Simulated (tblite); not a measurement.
Level: GFN2-xTB in tblite, geometry and Hessian alike; calculated harmonic values, unscaled, isolated species. This tight-binding method is rough: wavenumbers can miss measured ones by several per cent, in bad cases by 10 to 20. Modes of hydrogen on silicon can be 10 to 20 % off. One conformer each. Thermal functions are those of the rigid rotor and harmonic oscillator, without mixing of conformers.

Task: Order these by their heat capacity Cp at 298.15 K, highest first (J/(mol K)).
A. `C[SiH2]O[C@@H]1[C@@H](C)[Si@H]1SC`
B. `F[C@H]1[Si@@H](C1)CC#C`
C. `C1(C)=C(C=C[SiH2]1)F`
D. `O=S(=O)(Cl)Cl`
E. `O=C(Cl)CCC(=O)Cl`
F. `C=Cc1pccn1C1CC1`

Result: A (219.8), F (163.0), B (139.7), C (132.7), E (129.3), D (81.1).

```csv
SMILES,atoms,mass (u),symmetry number,modes under 300 cm⁻¹,ZPE (kJ/mol),S translation (J/(mol K)),S rotation,S vibration,S,Cp
C[SiH2]O[C@@H]1[C@@H](C)[Si@H]1SC,23,178.03,1,13,460.2,173.5,130.4,217.1,520.9,219.8
C=Cc1pccn1C1CC1,20,151.06,1,6,416.0,171.4,125.2,110.5,407.2,163.0
C#CC[Si@@H]1C[C@H]1F,14,114.03,1,6,259.3,167.9,118.9,100.5,387.4,139.7
CC1=C(F)C=C[SiH2]1,14,114.03,1,4,260.1,167.9,117.1,74.7,359.7,132.7
O=C(Cl)CCC(=O)Cl,12,153.96,2,6,194.9,171.7,118.8,112.7,403.1,129.3
O=S(=O)(Cl)Cl,5,133.90,2,3,28.9,169.9,109.3,40.1,319.2,81.1
```

Entropies and Cp are for 298.15 K and 1 bar.

Cost: 5 of the runs behind this (GFN2-xTB harmonic vibrations; inputs of 5 to 23 atoms) took 0.12 to 4.2 s of wall time each (median 0.67 s), on one thread of various Arm Neoverse and Intel Xeon processors. The hosts were shared with other jobs, which can slow a run.
